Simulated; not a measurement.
`[InH2][I]` + `CCO` → `CC[O][InH2]` + HI at 600 K and 1 bar (ligand exchange at the In–I bond).

Program: an electronic-structure code. Geometries: PBE0-D4/def2-TZVP. ΔE: electronic, gas phase. CCSD(T)/CBS is the MP2 limit (def2-TZVPP, def2-QZVPP) plus CCSD(T) − MP2 in def2-TZVPP, frozen cores. Elements past krypton have def2 core potentials. For I, In outer-core shells are correlated without core-valence functions, which leaves a few kJ/mol of doubt a bond. One conformer a species, not always the lowest.

```tsv
species	CCSD(T)/CBS energy (Eh)	H − E (kJ/mol)	S (J/(mol·K))
`[InH2][I]`	-488.48444	64.6	338.9
`CCO`	-154.88256	250.6	328.9
`CC[O][InH2]`	-345.28422	273.4	440.3
HI	-298.03592	31.6	227.0
```

H − E and S are ideal-gas, rigid-rotor, harmonic terms from PBE0-D4/def2-TZVP, for one conformer and one mirror image of each species. 1 Eh = 2625.50 kJ/mol, R = 8.31446 J/(mol·K).

By hand: ΔE, ΔH, ΔS and ΔG.

ΔE = (-345.28422) + (-298.03592) − (-488.48444) − (-154.88256) = 0.04686 Eh = 123.0 kJ/mol. Δ(H − E) = 273.4 + 31.6 − 64.6 − 250.6 = -10.2, so ΔH = 112.8 kJ/mol. ΔS = 440.3 + 227.0 − 338.9 − 328.9 = -0.5 J/(mol·K). ΔG = 112.8 − 600 × (-0.5)/1000 = 113.1 kJ/mol.

By hand: the equilibrium constant, and the temperature at which ΔG would vanish if ΔH and ΔS stayed fixed.

log₁₀ K = −ΔG/(RT ln 10) = -9.8. ΔH and −TΔS have one sign here, so there is no such temperature. One of them is within its doubt of zero, so this could turn.

The number of gas molecules stays the same, so ΔS is small and ΔH decides. A doubt of 5 kJ/mol in ΔE shifts log₁₀ K by 0.4 here. Other conformers and mirror images would add mixing entropy, several J/(mol·K) or more a flexible species. Modes under 60 cm⁻¹, often nearly free rotors, make the harmonic entropy too high. These are equilibria of isolated gas molecules and say nothing of rates. Largest T1 diagnostic: 0.016 (customary marks: 0.02 for closed shells, 0.045 for open ones).

Wall-clock times of runs on species here (2 to 11 atoms): PBE0-D4/def2-TZVPP single point (4 runs), 0.35 to 4.4 s each on 2 threads; MP2/def2-QZVPP single point (3 runs), 5.5 to 15 s each on 2 threads, plus one NVIDIA H100 GPU for one of the runs; PBE0-D4/def2-TZVP relaxation (4 runs), 2 to 29 s each on 2 threads; PBE0-D4/def2-TZVP vibrational analysis (4 runs), 3.6 s to 5.3 min each on 2 threads. The processor wasn't recorded. Some GPUs were shared with other jobs. The program was a development build.
